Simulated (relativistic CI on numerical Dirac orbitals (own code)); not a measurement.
# Radial parameters of Og¹⁷⁺

These numbers are calculated, not measured: Dirac-Coulomb-Breit CI, orbitals from a KLI potential per configuration, model QED (radiative potential, 1s self-energy scaled to tabulated hydrogen-like ionisation energies up to Z = 110 and extrapolated), unscaled Slater integrals (own radial code, finite nucleus).

Slater integrals F^k, G^k are unscaled and averaged over j, outside the closed core [Xe] 4f14 5d10; ζ comes from projecting the Hamiltonian with its Breit term on Σ l·s of the shell.

- 5f¹⁴6s²6p⁶6d: ζ(6d) = 31670 cm⁻¹; <r>(6d) = 1.1, <r^2>(6d) = 1.346 (bohr units).
- 5f¹⁴6s²6p⁶6f: ζ(6f) = 4154.2 cm⁻¹; <r>(6f) = 1.337, <r^2>(6f) = 1.998 (bohr units).
- 5f¹⁴6s²6p⁵6d²: ζ(6p) = 468120, F^2(6d,6d) = 98119, F^4(6d,6d) = 68338, F^2(6p,6d) = 100280, G^1(6p,6d) = 111250, G^3(6p,6d) = 72495, ζ(6d) = 32401 cm⁻¹; <r>(6p) = 0.9221, <r^2>(6p) = 0.9495, <r>(6d) = 1.098, <r^2>(6d) = 1.341 (bohr units).

(1) Give the Racah parameters of the d shell in 5f¹⁴6s²6p⁵6d².

Averages of the first 10 configurations, taken without configuration mixing, which lowers the lowest level and can move excited configurations by several eV; other configurations of the list can lie among them:

```csv
Configuration,Parity,States,Average energy above the lowest level (eV)
5f¹⁴6s²6p⁶6d,even,10,6.5
5f¹⁴6s²6p⁶7s,even,2,44.1
5f¹⁴6s²6p⁶6f,odd,14,90.2
5f¹⁴6s²6p⁵6d²,odd,270,110.5
5f¹⁴6s²6p⁶5g,even,18,79.7
5f¹⁴6s²6p⁶7p,odd,6,86.4
5f¹⁴6s²6p⁶6g,even,18,160.1
5f¹⁴6s²6p⁵6d6f,even,840,193.7
5f¹⁴6s²6p⁶7d,even,10,130.1
5f¹⁴6s6p⁶6d²,even,90,223.6
```

Results:

(1) B = F²/49 − 5F⁴/441 = 1228 cm⁻¹ and C = 35F⁴/441 = 5424 cm⁻¹.

The calculation behind this took 2.9 s of wall time on one thread of Arm Neoverse N1. The host was shared with other jobs, which can slow a run.
